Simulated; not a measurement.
[Cr(C6H5Me)2]+ (C14H16Cr⁺). Total charge 1; doublet. Geometry PBE-D4/def2-SVP; atoms count from 1.

Cartesian coordinates in Å:
```
Cr 0.076 -0.165 0.068
C -1.313 0.332 1.656
C -1.245 1.326 2.781
C -1.856 0.696 0.380
C -1.922 -0.247 -0.692
C -1.434 -1.574 -0.507
C -0.881 -1.951 0.753
C -0.821 -1.004 1.821
H -2.175 1.261 3.386
H -0.396 1.122 3.461
H -1.166 2.365 2.410
H -2.170 1.735 0.206
H -2.288 0.073 -1.678
H -1.424 -2.280 -1.349
H -0.439 -2.949 0.883
H -0.334 -1.285 2.766
C 1.140 0.041 -1.810
C 0.739 -0.229 -3.232
C 0.921 1.326 -1.211
C 1.303 1.587 0.141
C 1.904 0.558 0.925
C 2.120 -0.730 0.349
C 1.740 -0.982 -1.004
H 1.587 0.013 -3.907
H 0.483 -1.294 -3.393
H -0.119 0.396 -3.545
H 0.396 2.103 -1.785
H 1.070 2.560 0.595
H 2.137 0.737 1.984
H 2.518 -1.547 0.966
H 1.851 -1.995 -1.418
```

Single mean-field runs in def2-TZVP are fitted with def2-universal-jkfit.

Problem. Estimate the Mulliken populations of the heavy atoms from the PBE0/def2-TZVP orbitals of the program.

Solution. 
| atom | charge (e) | spin (α − β) | d electrons |
| --- | --- | --- | --- |
| Cr1 | 0.06 | 1.44 | 4.89 |
| C2 | 0.21 | -0.04 | – |
| C3 | -0.47 | 0.01 | – |
| C4 | -0.14 | -0.05 | – |
| C5 | -0.10 | -0.04 | – |
| C6 | -0.09 | -0.04 | – |
| C7 | -0.10 | -0.04 | – |
| C8 | -0.13 | -0.04 | – |
| C17 | 0.21 | -0.04 | – |
| C18 | -0.47 | 0.01 | – |
| C19 | -0.14 | -0.05 | – |
| C20 | -0.10 | -0.04 | – |
| C21 | -0.09 | -0.04 | – |
| C22 | -0.10 | -0.04 | – |
| C23 | -0.13 | -0.04 | – |
Mulliken values depend strongly on the basis.

Problem. Where does the spin sit?

Solution. Summed by element: Cr 1.44, C -0.50, H 0.06, of 1 unpaired in all. Largest on single atoms: Cr1 1.44, C19 -0.05, C4 -0.05.

Problem. And the Mayer bond orders between heavy atoms (over 0.3)?

Solution. Cr1–C2 0.37 (2.17 Å); Cr1–C4 0.43 (2.14 Å); Cr1–C5 0.42 (2.14 Å); Cr1–C6 0.43 (2.14 Å); Cr1–C7 0.43 (2.14 Å); Cr1–C8 0.44 (2.14 Å); Cr1–C17 0.37 (2.17 Å); Cr1–C19 0.43 (2.14 Å); Cr1–C20 0.42 (2.14 Å); Cr1–C21 0.43 (2.14 Å); Cr1–C22 0.43 (2.14 Å); Cr1–C23 0.44 (2.14 Å); C2–C3 0.98 (1.50 Å); C2–C4 1.12 (1.43 Å); C2–C8 1.12 (1.43 Å); C4–C5 1.18 (1.43 Å); C5–C6 1.16 (1.43 Å); C6–C7 1.17 (1.43 Å); C7–C8 1.19 (1.43 Å); C17–C18 0.98 (1.50 Å); C17–C19 1.12 (1.43 Å); C17–C23 1.12 (1.43 Å); C19–C20 1.18 (1.43 Å); C20–C21 1.16 (1.43 Å); C21–C22 1.17 (1.43 Å); C22–C23 1.19 (1.43 Å).
